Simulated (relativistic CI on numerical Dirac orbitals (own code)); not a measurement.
**Radial parameters of Cn35+**

These numbers are calculated, not measured: Dirac-Coulomb-Breit CI, orbitals from a KLI potential per configuration, QED by a radiative potential, unscaled Slater integrals (own radial code, finite nucleus).

Slater integrals F^k, G^k are unscaled and averaged over j, outside the closed core [Kr] 4d10 4f14; ζ comes from projecting the Hamiltonian with its Breit term on Σ l·s of the shell.

- 5s2.5p6.5d9: ζ(5d) = 119840 cm⁻¹; <r>(5d) = 0.5363, <r^2>(5d) = 0.3238 (bohr units).
- 5s2.5p6.5d8.5f: F^2(5d,5d) = 193060, F^4(5d,5d) = 133730, ζ(5d) = 120080, F^2(5d,5f) = 184780, F^4(5d,5f) = 126670, G^1(5d,5f) = 227600, G^3(5d,5f) = 147120, G^5(5d,5f) = 107990, ζ(5f) = 21852 cm⁻¹; <r>(5d) = 0.5361, <r^2>(5d) = 0.3235, <r>(5f) = 0.567, <r^2>(5f) = 0.3647 (bohr units).
- 5s2.5p5.5d10: ζ(5p) = 1.2768e+06 cm⁻¹; <r>(5p) = 0.4894, <r^2>(5p) = 0.2693 (bohr units).

**Question.** Give the Racah parameters of the d shell in 5s2.5p6.5d8.5f.

**Answer.** B = F²/49 − 5F⁴/441 = 2424 cm⁻¹ and C = 35F⁴/441 = 10614 cm⁻¹.

Averages of the first 10 configurations, taken without configuration mixing, which lowers the lowest level and can move excited configurations by several eV; other configurations of the list can lie among them:

| Configuration | Parity | States | Average energy above the lowest level (eV) |
| --- | --- | --- | --- |
| 5s2.5p6.5d9 | even | 10 | 16.4 |
| 5s2.5p6.5d8.5f | odd | 630 | 243.0 |
| 5s2.5p5.5d10 | odd | 6 | 298.0 |
| 5s2.5p6.5d8.6s | even | 90 | 275.6 |
| 5s2.5p6.5d8.5g | even | 810 | 461.4 |
| 5s2.5p5.5d9.5f | even | 840 | 522.7 |
| 5s.5p6.5d10 | even | 2 | 573.1 |
| 5s2.5p6.5d7.5f.6s | odd | 3360 | 503.5 |
| 5s2.5p6.5d8.6p | odd | 270 | 393.6 |
| 5s2.5p5.5d9.5g | odd | 1080 | 741.5 |

Time and hardware: the run behind this took 2.7 s of wall time on one thread of Arm Neoverse V2. The host was shared with other jobs, which can slow a run.
